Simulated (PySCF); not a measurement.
C₃H₂F₂O₂, SMILES O1C(F)(F)OC1=C.

Coordinates come from a TPSSh-D3(BJ)/def2-SVP optimisation. The structure was generated by enumeration, and PubChem lists no compound with its InChIKey, so it may never have been made.

The numbers are results of PBE/def2-TZVP (PySCF), not measurements.

Symmetry labels are those of the subgroup C2v that the program uses (full group C2v).

Computed valence orbital energies around the gap with their symmetry:
```
orbital  symmetry  energy (eV)
-------  --------  -----------
HOMO−7         B1       -11.61
HOMO−6         A2       -11.29
HOMO−5         A1       -11.09
HOMO−4         B1       -10.35
HOMO−3         B2       -10.30
HOMO−2         B1        -9.36
HOMO−1         A2        -8.58
HOMO           B2        -6.33
LUMO           B2        -0.59
LUMO+1         B1         0.54
LUMO+2         A1         1.02
LUMO+3         A1         1.56
```
